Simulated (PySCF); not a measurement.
Several compounds and their computed core spectra got separated.

Computed with delta-SCF UKS SCAN, pcX-2 on the ionised atom, pcseg-1 elsewhere, spin-free X2C in PySCF 2.14.0. Geometries: PBE0-D3(BJ)/def2-SVP; isolated species, one conformer each.

Line lists (1s up to Mg, 2p3/2 beyond, nothing for Br or Ge; areas count atoms within a level, one atom standing for each set equivalent by bonding):
1. B 1s: 197.54 eV; C 1s: 290.38 eV; F 1s: 692.67 eV
2. C 1s: 289.87 eV; N 1s: 403.85 eV; Si 2p3/2: 106.47 (area 1), 106.81 (area 1) eV
3. C 1s: 290.45 (area 1), 290.54 (area 1), 290.57 (area 1), 290.81 (area 1), 291.02 (area 1), 293.25 (area 1) eV; O 1s: 537.53 eV
4. C 1s: 290.84 (area 3), 291.94 (area 1) eV
5. C 1s: 291.02 (area 1), 291.34 (area 1), 293.05 (area 1), 293.16 (area 1), 295.97 (area 1) eV; O 1s: 537.83 (area 1), 539.71 (area 1), 539.90 (area 1) eV

Structures:
A. `CCCCC(C)=O`
B. `CC[C@@H]1COC(=O)O1`
C. `CB(F)C`
D. `[SiH3][CH2][GeH2][NH][SiH3]`
E. `CC(C)(C)Br`

Task: Match each list to its structure.

Result: 
- 1 = C: no other candidate has this set of levels. B 1s: 197.54 three-coordinate boron; C 1s: 290.38 sp3 carbon bound to boron (×2); F 1s: 692.67 boron-bound fluorine.
- 2 = D: no other candidate has this set of levels. C 1s: 289.87 sp3 carbon bound to silicon; N 1s: 403.85 silicon-bound nitrogen; Si 2p3/2: 106.47 SiH3 silicon, 106.81 SiH3 silicon.
- 3 = A: no other candidate has these counts of sites. C 1s: 290.45 chain CH2 carbon, 290.54 methyl carbon, 290.57 chain CH2 carbon, 290.81 sp3 carbon next to a carbonyl, 291.02 methyl carbon next to a carbonyl, 293.25 ketone carbonyl carbon; O 1s: 537.53 ketone oxygen.
- 4 = E: no other candidate has this set of levels. C 1s: 290.84 methyl carbon (×3), 291.94 sp3 C–Br carbon.
- 5 = B: no other candidate has these counts of sites. C 1s: 291.02 methyl carbon, 291.34 chain CH2 carbon, 293.05 sp3 carbon bound to oxygen, 293.16 sp3 carbon bound to oxygen, 295.97 carbonate carbon; O 1s: 537.83 carbonate carbonyl oxygen, 539.71 oxygen singly bound to a carbonyl carbon, 539.90 oxygen singly bound to a carbonyl carbon.

The 2p values aren't plain energy differences: one relaxed spin-free 2p hole is combined with a matrix within the shell (ground-state 2p orbital-energy differences and spin–orbit coupling). 2p3/2, the mean of its two sublevels, lies a third of the splitting below the shell's mean and 2p1/2 two thirds above it; the statistical areas are 2:1.

Time and hardware: 5 timed runs behind this (inputs of 10 to 19 atoms) needed 16 to 91 s of wall time each (median 60 s), on one thread of Arm Neoverse V1 (where recorded). Some hosts were shared with other jobs, which can slow a run.
